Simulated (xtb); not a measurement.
xtb input:

```bash
xtb mol.xyz --gfn 2 --ohess tight --chrg 1 --uhf 0
```
mol.xyz:
```
3

N      0.18831940     0.01075335     0.03425032
P     -1.28498230    -0.00192456     0.03250285
H      1.13574334     0.03574829     0.01349682
```

### Question
What final total energy does it print?

### Answer
-5.46672 Eh (GFN2-xTB).

It need not be the lowest isomer of its formula.
